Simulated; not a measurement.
Results of a calculation; reference values are marked as such.
The americium ion Am0.5+, configuration [Hg] 5f(up 3.5, down 3.5) 7s2 6p(up 3, down 2.5) (fractional occupations, a model configuration). Code: a radial shooting solver on a logarithmic mesh with Libxc functionals. Model: scalar-relativistic Kohn-Sham, PBEsol, spin-polarised, spherical densities, finite nucleus; Fermi nuclear charge, rms radius 5.9048 fm.

X-ray form factor f0, the Fourier transform of the density (f0(0) = 94.5):

| sin(theta)/lambda (1/angstrom) | f0 (electrons) |
|---|---|
| 0.05 | 92.999 |
| 0.1 | 89.326 |
| 0.15 | 84.825 |
| 0.2 | 80.177 |
| 0.25 | 75.612 |
| 0.3 | 71.259 |
| 0.4 | 63.532 |
| 0.5 | 57.151 |
| 0.6 | 51.819 |
| 0.8 | 43.316 |
| 1 | 36.866 |
| 1.25 | 30.639 |
| 1.5 | 25.640 |
| 2 | 18.522 |

Run time: the calculation behind this took 0.74 s of wall time on one thread (processor not recorded).
